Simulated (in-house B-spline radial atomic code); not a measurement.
Whole-atom quantities along the 10-electron series, configuration [He] 2s2 2p6. Breit and QED terms are first order and not part of the total energy; the density at the nucleus is averaged over the nuclear charge. Computed with an all-electron radial atomic-structure program (B-spline basis): Dirac-Hartree-Fock, average of the configuration, finite nuclei.

```csv
ion,Z,E/Z² (Eh),Σ<r²> (bohr²),n(0)/Z³ (bohr⁻³),Lamb diamagnetic shielding (ppm),repulsion over attraction,Breit energy (eV),self-energy (eV),vacuum polarisation (eV),Dirac less non-relativistic energy (Eh)
At75+,85,-2.0938,0.034064,4.9058,7226.19,0.023402,548.09,626.27,-134.6,-1407.73
Rn76+,86,-2.1009,0.033065,5.0668,7359.31,0.023075,570.11,656.63,-143.18,-1484.91
Fr77+,87,-2.1081,0.032101,5.3021,7495.54,0.022752,592.85,688.31,-152.44,-1566.01
Ra78+,88,-2.1155,0.031171,5.5404,7634.42,0.022435,616.29,721.37,-162.25,-1650.79
Ac79+,89,?,?,?,?,?,?,?,?,?
Th80+,90,-2.1307,0.029408,6.0518,7920.8,0.021816,665.4,791.9,-183.75,-1832.13
Pa81+,91,-2.1385,0.028571,6.4009,8069.28,0.021513,691.16,829.51,-195.72,-1929.49
U82+,92,?,?,?,?,?,?,?,?,?
Np83+,93,-2.1546,0.026982,7.0288,8375.11,0.020923,745.03,909.92,-221.65,-2136.86
Pu84+,94,-2.1627,0.026227,7.2744,8532.34,0.020636,773.15,952.91,-235.58,-2246.97
Am85+,95,-2.1712,0.025497,7.6402,8694.37,0.020352,802.24,997.84,-250.72,-2362.74
Cm86+,96,-2.1799,0.024789,8.1149,8861.32,0.020069,832.32,1044.78,-267.15,-2484.34
Bk87+,97,-2.1887,0.024104,8.5444,9031.71,0.019792,863.29,1093.81,-284.41,-2610.9
Cf88+,98,-2.1977,0.023442,8.974,9206.22,0.019518,895.21,1144.99,-302.72,-2742.96
Es89+,99,-2.207,0.0228,9.4531,9385.6,0.019248,928.17,1198.43,-322.33,-2881.11
Fm90+,100,?,?,?,?,?,?,?,?,?
Md91+,101,-2.226,0.021574,10.474,9758.88,0.018718,997.27,1312.72,-365.46,-3176.06
No92+,102,-2.2359,0.020989,11.054,9953.73,0.018456,1033.51,1373.89,-389.32,-3333.68
```

Fill in the row of Ac79+.

E/Z² (Eh): -2.123; Σ<r²> (bohr²): 0.030274; n(0)/Z³ (bohr⁻³): 5.8335; Lamb diamagnetic shielding (ppm): 7776.52; repulsion over attraction: 0.022122; Breit energy (eV): 640.5; self-energy (eV): 755.88; vacuum polarisation (eV): -172.79; Dirac less non-relativistic energy (Eh): -1739.7.

Fill in the row of U82+.

E/Z² (Eh): -2.1464; Σ<r²> (bohr²): 0.027764; n(0)/Z³ (bohr⁻³): 6.6174; Lamb diamagnetic shielding (ppm): 8219.61; repulsion over attraction: 0.021218; Breit energy (eV): 717.61; self-energy (eV): 868.82; vacuum polarisation (eV): -208.03; Dirac less non-relativistic energy (Eh): -2030.3.

Fill in the row of Fm90+.

E/Z² (Eh): -2.2164; Σ<r²> (bohr²): 0.022177; n(0)/Z³ (bohr⁻³): 9.9315; Lamb diamagnetic shielding (ppm): 9569.48; repulsion over attraction: 0.018982; Breit energy (eV): 962.16; self-energy (eV): 1254.29; vacuum polarisation (eV): -343.13; Dirac less non-relativistic energy (Eh): -3025.22.

With what power of Z does the column «Dirac less non-relativistic energy (Eh)» change over this range?

A fit of the logarithm of its size against log Z from Z = 85 to 102 has slope 4.73. An unscreened hydrogenic electron would give 4 at low Z; screening and relativity both raise the apparent power.

Run times: 36 timed runs behind this needed 0.02 to 0.63 s of wall time each (median 0.095 s), on one thread (processor not recorded).
